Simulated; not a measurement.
A set of 12 reactions (ligand exchange), with CCSD(T)/CBS values in kJ/mol:

| reaction | ΔE |
| --- | --- |
| `BCBC` + `NC=[Se]` → `CBNC=[Se]` + `BC` | -101.1 |
| `N[SiH](F)[SiH2]F` + `SS` → `F[SiH2]SS` + `N[SiH2]F` | -85.4 |
| `C[BH][GaH2]` + `NCF` → `CBNCF` + `[GaH3]` | -146.6 |
| `[CH3][Mo]([NH2])(=[S])=[S]` + NH₃ → `[NH2][Mo]([NH2])(=[S])=[S]` + CH₄ | -63.1 |
| `[CH3][GaH][N]=C=O` + `NCF` → `[CH3][GaH][NH]CF` + `N=C=O` | 43.5 |
| `B[Si](O)(F)[SiH3]` + `[CH3][Ga]([CH3])[OH]` → `[CH3][Ga]([CH3])[O][SiH3]` + `B[SiH](O)F` | -113.2 |
| `BC[SiH2]O` + H–F → `O[SiH2]F` + `BC` | -135.2 |
| `ClC[SiH2][SeH]` + NH₃ → `N[SiH2]CCl` + H₂Se | 16.9 |
| `[BH2][Zn][F]` + `SBS` → `BSBS` + `[F][ZnH]` | -91.3 |
| `B[SiH2]B(C)[SiH3]` + `CCO` → `B[SiH2]OCC` + `CB[SiH3]` | -86.6 |
| `PB1C[SiH2]1` + `[PH2][GaH2]` → `P[PH][GaH2]` + `B1C[SiH2]1` | 24.8 |
| `B[CH]([GeH3])Br` + `[SH][GeH3]` → `[GeH3][S][GeH3]` + `BCBr` | -64.6 |

Gas-phase electronic energies from the program, PBE0-D4/def2-TZVP geometries. CCSD(T)/CBS is the MP2 limit (def2-TZVPP, def2-QZVPP) plus CCSD(T) − MP2 in def2-TZVPP, frozen cores. This one scheme is used for every species. Functionals use def2-TZVPP. B3LYP here is the variant with VWN-RPA as its local correlation; programs differ in this. Elements past krypton have def2 core potentials. For Br, Ga, Ge, Mo, Se outer-core shells are correlated without core-valence functions, which leaves a few kJ/mol of doubt a bond. Scalar relativity is left out up to krypton. One conformer a species, not always the lowest. Close contacts that the SMILES don't draw, and that count in the energies: Br···B 2.32 Å in `BCBr`.

(1) Give the mean, mean absolute and largest difference (level minus CCSD(T)/CBS, kJ/mol) for: r2SCAN-D4, PBE0-D4, B3LYP-D4, ωB97X-V, ωB97M-V, PBE, r2SCAN, PBE0, MP2/def2-TZVPP, HF/def2-QZVPP, MP2/def2-QZVPP, HF/CBS(def2), MP2/CBS(def2), CCSD/CBS(def2). (Estimate.)

The largest T1 diagnostic in the set is 0.025, for `[CH3][Mo]([NH2])(=[S])=[S]` (customary mark 0.02).

CCSD(T)/CBS is a level of theory with its own doubt, and the functionals carry their triple-zeta basis error, so these figures describe this set and don't rank the functionals.

Results:

(1) The calculation gave: 
```json
{"level": "r2SCAN-D4", "mean": "0.5", "mean absolute": "5.0", "largest": "-13.0"}
{"level": "PBE0-D4", "mean": "4.4", "mean absolute": "6.9", "largest": "18.7"}
{"level": "B3LYP-D4", "mean": "-0.4", "mean absolute": "4.4", "largest": "-12.4"}
{"level": "ωB97X-V", "mean": "0.8", "mean absolute": "5.0", "largest": "11.5"}
{"level": "ωB97M-V", "mean": "-1.2", "mean absolute": "3.5", "largest": "-7.6"}
{"level": "PBE", "mean": "6.4", "mean absolute": "9.6", "largest": "30.5"}
{"level": "r2SCAN", "mean": "0.4", "mean absolute": "5.2", "largest": "-13.2"}
{"level": "PBE0", "mean": "4.3", "mean absolute": "6.7", "largest": "18.8"}
{"level": "MP2/def2-TZVPP", "mean": "-4.2", "mean absolute": "4.9", "largest": "-10.9"}
{"level": "HF/def2-QZVPP", "mean": "-5.6", "mean absolute": "16.5", "largest": "-37.3"}
{"level": "MP2/def2-QZVPP", "mean": "-4.0", "mean absolute": "4.7", "largest": "-11.5"}
{"level": "HF/CBS(def2)", "mean": "-5.7", "mean absolute": "16.6", "largest": "-37.5"}
{"level": "MP2/CBS(def2)", "mean": "-3.6", "mean absolute": "4.6", "largest": "-12.1"}
{"level": "CCSD/CBS(def2)", "mean": "0.4", "mean absolute": "3.1", "largest": "5.8"}
```

Wall times of runs on species here (2 to 15 atoms): PBE0-D4/def2-TZVPP single point (45 runs), 0.15 to 7.5 s each on 2 to 4 threads, plus one NVIDIA H100 GPU for one of the runs; r2SCAN-D4/def2-TZVPP single point (45 runs), 0.5 to 12 s each on 2 to 4 threads, plus one NVIDIA H100 GPU for one of the runs; B97M-V/def2-TZVPP single point (39 runs), 0.45 to 25 s each on 2 to 4 threads, plus one NVIDIA H100 GPU for one of the runs; CCSD(T)/def2-QZVPP single point (9 runs), 0.75 to 29 s each on 2 threads, plus one NVIDIA H100 GPU for 2 of the runs; MP2/def2-QZVPP single point (34 runs), 6 to 47 s each on 2 to 4 threads, plus one NVIDIA H100 GPU for one of the runs; PBE0-D4/def2-TZVP vibrational analysis (39 runs), 1.2 s to 7.5 min each on 2 to 4 threads, plus one NVIDIA H100 GPU for one of the runs. They ran on various AMD EPYC, Arm Neoverse and Intel Xeon processors (where recorded). Some hosts and some GPUs were shared with other jobs. The program was a development build.
